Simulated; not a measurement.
Dynamic dipole polarisability and lines of the lutetium ion Lu2+, [Xe] 4f14 6s1. Calculated with a radial shooting solver on a logarithmic mesh with Libxc functionals: scalar-relativistic Kohn-Sham, LDA (Slater exchange, VWN5 correlation), spin-polarised, spherical densities, finite nucleus; open shells are filled with parallel spins first (spin-orbit coupling, left out, can overturn this in heavy ions); Fermi nuclear charge, rms radius of each element as measured or else 0.836 A^(1/3) + 0.57 fm. Time-dependent linear response with the Hartree and adiabatic LDA kernel, continuum included through the Sternheimer equations, no spin-orbit coupling, so fine structure and intercombination lines are absent. Lines are the poles of the dipole polarisability below minus the highest occupied eigenvalue, found on a grid refined at the orbital gaps; the lowest seven at most are given, and weak or close lines can be missed. The first line takes the name of the lowest orbital gap if no other gap lies below it; otherwise a line is named after a gap within 0.6 % of it, if that gap stands alone.

| photon energy (eV) | alpha (bohr^3) |
|---|---|
| 0 | 28.69 |
| 0.301 | 28.76 |
| 1.503 | 30.53 |
| 2.705 | 35.89 |
| 3.907 | 50.95 |
| 5.109 | 141.5 |
| 6.311 | -84.46 |
| 7.513 | -23.73 |
| 8.715 | -9.700 |
| 9.917 | -2.777 |
| 11.119 | 13.91 |
| 12.321 | -10.49 |
| 13.523 | -4.201 |
| 14.725 | -1.694 |
| 15.927 | -0.2578 |

Lines (eV, oscillator strength): 5.619 (220.6 nm, 6s-6p), f = 1.01; 11.529 (107.5 nm, unassigned), f = 0.224. Higher lines, where found, are left out when the end of the mesh affects them. Those listed give 87 % of the static polarisability (sum of f/w^2). Orbital energy gaps for comparison: 6s-6p 5.535 eV; 4f-5d 9.884 eV; 4f-5d down 10.440 eV; 6s-7p 12.951 eV; 6s-8p 15.304 eV. At laser wavelengths: 1550 nm 29.18, 1064 nm 29.76, 780 nm 30.77, 532 nm 33.65, 355 nm 43.69, 266 nm 81.01, 193 nm -71.00 bohr^3.

Time and hardware: the calculation behind this took 8.1 s (wall time) on one thread (processor not recorded).
